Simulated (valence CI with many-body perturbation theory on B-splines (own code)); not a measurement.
**Rn⁵⁵⁺: calculated level list**

Calculated by configuration interaction combined with many-body perturbation theory (CI+MBPT): three valence electrons over a frozen Dirac-Fock core [Ar] 3d10, a basis of 11 s, 11 p, 9 d, 7 f, 5 g, 2 h, 1 i functions for each j, with the one-electron correlation potential Σ1 (screened to all orders), the two-electron term Σ2, the three-electron term Σ3, Breit, model QED; selected single and double excitations, second order for the rest (own B-spline code, finite nucleus).

The last digits are not significant, and no measured levels were compared; by estimate large intervals hold to a few tenths of a per cent, small ones and those within an open d or f shell to about a per cent.

Levels 46 to 71 of 71, with energies above the lowest level, (4s^2 4p1/2) J=1/2. "Leading %" is the weight of the configuration and term that name the level; weights of strongly mixed levels are sums over their largest components and can fall short. In the jj column 3d3/2^4 stands for four electrons in 3d with j = 3/2. Lifetimes count E1, E2, E3, M1 and M2 decay at the calculated energies, and are blank where another channel may lead or the interval is too uncertain; long ones can be off by a factor of two.

| No. | Configuration | Term | J | E (eV) | Leading % | g | Lifetime | Leading jj |
| --- | --- | --- | --- | --- | --- | --- | --- | --- |
| 46 | 4s.4p.4f | 2G | 7/2 | 820.34 | 43 | 1.066 | 2.98 ps | 4s 4p1/2 4f7/2 (97 %) |
| 47 | 4s.4p.4d | 2F° | 7/2 | 820.77 | 65 | 1.220 | 390 fs | 4s 4p3/2 4d5/2 (98 %) |
| 48 | 4s.4p.4f | 2D | 5/2 | 821.93 | 40 | 1.057 | 2.24 ps | 4s 4p1/2 4f7/2 (93 %) |
| 49 | 4s.4p.4d | 2P° | 1/2 | 825.62 | 85 | 0.713 | 977 fs | 4s 4p3/2 4d5/2 (96 %) |
| 50 | 4s.4p.4d | 2P° | 3/2 | 830.42 | 75 | 1.306 | 367 fs | 4s 4p3/2 4d5/2 (98 %) |
| 51 | 4s.4p.4d | 2D° | 5/2 | 834.56 | 61 | 1.110 | 319 fs | 4s 4p3/2 4d5/2 (96 %) |
| 52 | 4p2.4d | 2F | 5/2 | 883.80 | 51 | 0.948 | 785 fs | 4p1/2 4p3/2 4d3/2 (96 %) |
| 53 | 4p2.4d | 4F | 3/2 | 886.49 | 41 | 0.908 | 564 fs | 4p1/2 4p3/2 4d3/2 (99 %) |
| 54 | 4p2.4d | 4D | 1/2 | 886.89 | 81 | 0.166 | 581 fs | 4p1/2 4p3/2 4d3/2 (99 %) |
| 55 | 4p2.4d | 2G | 7/2 | 893.01 | 49 | 1.032 | 573 fs | 4p1/2 4p3/2 4d3/2 (93 %) |
| 56 | 4p2.4d | 2D | 3/2 | 907.14 | 41 | 1.155 | 214 fs | 4p1/2 4p3/2 4d3/2 (95 %) |
| 57 | 4p2.4d | 2D | 5/2 | 909.34 | 34 | 1.171 | 222 fs | 4p1/2 4p3/2 4d3/2 (90 %) |
| 58 | 4p2.4d | 2P | 1/2 | 909.60 | 36 | 1.727 | 235 fs | 4p1/2 4p3/2 4d3/2 (95 %) |
| 59 | 4p2.4d | 4D | 7/2 | 931.67 | 48 | 1.305 | 608 fs | 4p1/2 4p3/2 4d5/2 (99 %) |
| 60 | 4p3 | 2P° | 3/2 | 932.87 | 50 | 1.298 | 196 fs | 4p3/2^3 (97 %) |
| 61 | 4p2.4d | 2G | 9/2 | 935.78 | 62 | 1.179 | 958 fs | 4p1/2 4p3/2 4d5/2 (95 %) |
| 62 | 4p2.4d | 2P | 3/2 | 939.42 | 49 | 1.350 | 552 fs | 4p1/2 4p3/2 4d5/2 (96 %) |
| 63 | 4p2.4d | 2D | 5/2 | 941.04 | 39 | 1.120 | 606 fs | 4p1/2 4p3/2 4d5/2 (94 %) |
| 64 | 4p2.4f | 2F° | 5/2 | 941.24 | 40 | 0.846 | 1.47 ps | 4p1/2^2 4f5/2 (99 %) |
| 65 | 4p2.4d | 2F | 7/2 | 953.14 | 58 | 1.114 | 515 fs | 4p1/2 4p3/2 4d5/2 (90 %) |
| 66 | 4p2.4d | 4P | 5/2 | 953.82 | 37 | 1.252 | 385 fs | 4p1/2 4p3/2 4d5/2 (93 %) |
| 67 | 4p2.4f | 2F° | 7/2 | 956.79 | 36 | 1.138 | 2.26 ps | 4p1/2^2 4f7/2 (99 %) |
| 68 | 4p2.4d | 2D | 3/2 | 957.15 | 54 | 0.888 | 491 fs | 4p1/2 4p3/2 4d5/2 (87 %) |
| 69 | 4p2.4d | 2P | 1/2 | 957.96 | 55 | 1.187 | 574 fs | 4p1/2 4p3/2 4d5/2 (95 %) |
| 70 | 4s.4d2 | 4F | 3/2 | 960.40 | 71 | 0.530 | 189 fs | 4s 4d3/2^2 (88 %) |
| 71 | 4s.4d2 | 4F | 5/2 | 967.49 | 49 | 1.063 | 169 fs | 4s 4d3/2^2 (89 %) |

The calculation behind this took 96 s on one thread of Arm Neoverse V2. The host was shared with other jobs.
